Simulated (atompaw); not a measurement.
## Reading a pseudo-wave (Th)

Columns: radius, all-electron u(r) and pseudo u(r) of the 7s shell (level -4.41 eV) of thorium in the configuration [Xe] 4f14 5d10 5f0 6s2 6p6 6d2 7s2 7p0; PBE, scalar-relativistic, PAW (atompaw) scheme, atompaw 4.2.0.5.

```tsv
r (bohr)	all-electron	pseudo
0.115	0.0916	-0.0686
0.231	-0.1160	-0.1348
0.346	-0.0391	-0.1948
0.462	0.1359	-0.2471
0.577	0.1828	-0.2886
0.692	0.1083	-0.3181
0.808	-0.0199	-0.3345
0.923	-0.1429	-0.3370
1.038	-0.2321	-0.3257
1.154	-0.2787	-0.3008
1.269	-0.2844	-0.2638
1.385	-0.2569	-0.2156
1.500	-0.2053	-0.1588
1.615	-0.1378	-0.0952
1.731	-0.0606	-0.0264
1.846	0.0193	0.0441
1.962	0.0991	0.1153
2.077	0.1745	0.1842
2.192	0.2443	0.2494
2.308	0.3079	0.3102
2.423	0.3637	0.3645
2.538	0.4121	0.4123
2.654	0.4536	0.4537
2.769	0.4879	0.4879
2.885	0.5160	0.5160
3.000	0.5380	0.5380
```

Problem. How many radial nodes do the two functions have?

Solution. The all-electron 7s function has n − l − 1 = 6 (the table is too coarse to show those close to the nucleus); the pseudo-wave has 1, since 1 lower shell of the same l stays in the valence.

Problem. Is the pseudo-wave norm-conserving?

Solution. No, it belongs to a PAW set: the norm inside the radius is not constrained, and the difference is carried by the augmentation charge.

The atompaw run behind this took 20 s (wall time) on one thread (processor not recorded).
